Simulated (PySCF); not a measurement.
Work out the structure from these simulated measurements.

Elements present: C, Ga, H and N. Monoisotopic mass: 193.0382 u.

* Rotational structure: rotational constants A, B, C: 1.805, 0.618, 0.560 GHz [PBE0-D3(BJ)/def2-SVP]
* Polarisability: 130.2 au [wB97X-D/def2-SVPD]
* Dipole: 6.07 D [wB97X-D/def2-SVPD]
* UV, first state: lowest singlet excitation: 4.90 eV (253 nm, f = 0.043) [TDDFT wB97X-D/def2-SVPD]
* UV, strongest line: among the 15 lowest singlet transitions: S12 at 7.41 eV (167 nm, f = 0.713) [TDDFT wB97X-D/def2-SVPD]
* 13C NMR: chemical shifts (computed TMS as zero) by class: 154.8 (2 C), 144.7 (1 C), 130.3 (2 C), -6.9 (3 C) ppm [GIAO B3LYP/pcSseg-1 (pcSseg-2 on Ga)]

Electronic properties: PySCF, gas phase, density fitting. Levels stand in brackets. The structure is a single PBE0-D3(BJ)/def2-SVP conformer in the gas phase; no vibrational or solvent corrections. Relativistic effects, spin–orbit coupling among them, are left out although an element past zinc is present. NMR values are class means; diastereotopic atoms form classes of their own.

Problem. Which formula fits the mass and the elements?

Solution. C8H14GaN (calculated 193.0382). No other formula that holds each of these elements comes within 0.0003 u with a fitting electron parity and a possible valence count.

Problem. Give a SMILES that accounts for the data.

Solution. 8 carbons fall into 4 classes; from least to most shielded: carbon bonded to C, N and H (154.8 ppm, 2 C), carbon bonded to 2 C and H (144.7 ppm), carbon bonded to 2 C and H (130.3 ppm, 2 C), carbon bonded to Ga and 3 H (-6.9 ppm, 3 C, up to 3.1 ppm apart in this geometry). By its constants the optimised geometry is an asymmetric top. Structure: Ga(py)Me3 (`[CH3][Ga]([CH3])([CH3])<-[n]1ccccc1`). The assignments are read from this structure; whether some other isomer fits the data as well wasn't checked. NMR values of atoms bound to Ga lack the spin–orbit term that these neighbours bring.

Wall time of the runs with 24 atoms in the input: B3LYP/pcSseg-1 Ga:pcSseg-2 NMR shielding, 2.2 min; TDDFT wB97X-D/def2-SVPD, 5.3 min; PBE0-D3(BJ)/def2-SVP geometry optimisation, 9.2 min. They ran on one thread of Arm Neoverse V1. Each time covers all that its run computed. The hosts were shared with other jobs.
